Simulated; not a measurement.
Results of a calculation; reference values are marked as such.
The tellurium ion Te3+, 49 electrons, occupied as [Kr] 4d10 5s2 5p1. Level of theory: Dirac Kohn-Sham, PBE, spin-unpolarised, spherical densities, finite nucleus; open shells fill j = l - 1/2 first; Fermi nuclear charge, rms radius 4.7423 fm (a radial shooting solver on a logarithmic mesh with Libxc functionals).

Spin-orbit splittings of the eigenvalues, e(l+1/2) - e(l-1/2), with zeta = 2 splitting/(2l+1) and mean radii in bohr:

shell  occ.  splitting (eV)  zeta (eV)  <r> j=l-1/2  <r> j=l+1/2
2p        6           274.5      183.0       0.1008       0.1064
3p        6           51.16      34.11       0.3122       0.3236
3d       10           10.70      4.280       0.2946       0.2983
4p        6           9.726      6.484       0.8009       0.8294
4d       10           1.481     0.5925       0.9580       0.9696
4f        0         0.01533   0.004381        3.143        3.153
5p        1           1.219     0.8125        2.185        2.255

The run behind this took 0.18 s (wall time) on one thread of Arm Neoverse N1. The host was shared with other jobs.
